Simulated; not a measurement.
Values are calculated unless marked as measured or tabulated.
All-electron atom: the tantalum ion Ta+ in [Xe] 4f14 5d3 6s1.

Code: a radial shooting solver on a logarithmic mesh with Libxc functionals. Model: Dirac Kohn-Sham, PBEsol, spin-unpolarised, spherical densities, finite nucleus; open shells fill j = l - 1/2 first; Fermi nuclear charge, rms radius 5.3507 fm.

Energy parts (eV):
| part | energy |
|---|---|
| total | -425005.57 |
| kinetic | 476851.21 |
| electron-nucleus | -1059471.27 |
| Hartree | 166116.27 |
| exchange-correlation | -8501.77 |

Orbitals (lengths in bohr, moments of r in powers of bohr; <r^-3> diverges for s and p1/2; r(90%) holds 90 % of the orbital's charge):
1s1/2: occ. 2; eigenvalue (eV) -67235.86; <r^2> 0.0004791; r(90%) 0.0340; <1/r> 85.37
2s1/2: occ. 2; eigenvalue (eV) -11550.77; <r^2> 0.007322; r(90%) 0.122; <1/r> 20.73
2p1/2: occ. 2; eigenvalue (eV) -11042.61; <r^2> 0.005235; r(90%) 0.108; <1/r> 20.71
2p3/2: occ. 4; eigenvalue (eV) -9773.204; <r^2> 0.006438; r(90%) 0.118; <1/r> 17.50; <r^-3> 15570
3s1/2: occ. 2; eigenvalue (eV) -2650.959; <r^2> 0.04790; r(90%) 0.301; <1/r> 7.608
3p1/2: occ. 2; eigenvalue (eV) -2424.460; <r^2> 0.04400; r(90%) 0.292; <1/r> 7.526
3p3/2: occ. 4; eigenvalue (eV) -2151.222; <r^2> 0.05063; r(90%) 0.313; <1/r> 6.697; <r^-3> 3500
3d3/2: occ. 4; eigenvalue (eV) -1767.568; <r^2> 0.03933; r(90%) 0.285; <1/r> 6.590; <r^-3> 604.0
3d5/2: occ. 6; eigenvalue (eV) -1708.029; <r^2> 0.04116; r(90%) 0.291; <1/r> 6.393; <r^-3> 516.1
4s1/2: occ. 2; eigenvalue (eV) -545.5279; <r^2> 0.2379; r(90%) 0.660; <1/r> 3.195
4p1/2: occ. 2; eigenvalue (eV) -452.0878; <r^2> 0.2459; r(90%) 0.676; <1/r> 3.085
4p3/2: occ. 4; eigenvalue (eV) -389.0828; <r^2> 0.2820; r(90%) 0.724; <1/r> 2.795; <r^-3> 807.1
4d3/2: occ. 4; eigenvalue (eV) -235.2795; <r^2> 0.3097; r(90%) 0.776; <1/r> 2.579; <r^-3> 121.4
4d5/2: occ. 6; eigenvalue (eV) -223.7036; <r^2> 0.3235; r(90%) 0.793; <1/r> 2.509; <r^-3> 101.6
4f5/2: occ. 6; eigenvalue (eV) -32.5737; <r^2> 0.5121; r(90%) 1.06; <1/r> 2.018; <r^-3> 17.77
4f7/2: occ. 8; eigenvalue (eV) -30.5912; <r^2> 0.5315; r(90%) 1.08; <1/r> 1.987; <r^-3> 16.92
5s1/2: occ. 2; eigenvalue (eV) -79.6686; <r^2> 1.366; r(90%) 1.59; <1/r> 1.222
5p1/2: occ. 2; eigenvalue (eV) -52.6049; <r^2> 1.694; r(90%) 1.79; <1/r> 1.089
5p3/2: occ. 4; eigenvalue (eV) -43.8523; <r^2> 2.007; r(90%) 1.95; <1/r> 0.9866; <r^-3> 109.7
5d3/2: occ. 3; eigenvalue (eV) -10.7053; <r^2> 5.142; r(90%) 3.29; <1/r> 0.6335; <r^-3> 6.913
5d5/2: occ. 0; eigenvalue (eV) -10.0732; <r^2> 5.543; r(90%) 3.42; <1/r> 0.6094; <r^-3> 5.542
6s1/2: occ. 1; eigenvalue (eV) -11.5467; <r^2> 10.63; r(90%) 4.47; <1/r> 0.4118
6p1/2: occ. 0; eigenvalue (eV) -7.0469; <r^2> 16.64; r(90%) 5.65; <1/r> 0.3274
6p3/2: occ. 0; eigenvalue (eV) -6.3240; <r^2> 19.36; r(90%) 6.09; <1/r> 0.3024; <r^-3> 9.234

The highest occupied level is 5d3/2 at -10.705 eV. The electron density at the nucleus is 1.311e+06 e/bohr^3.

Timing: the calculation behind this took 0.21 s of wall time on one thread (processor not recorded).
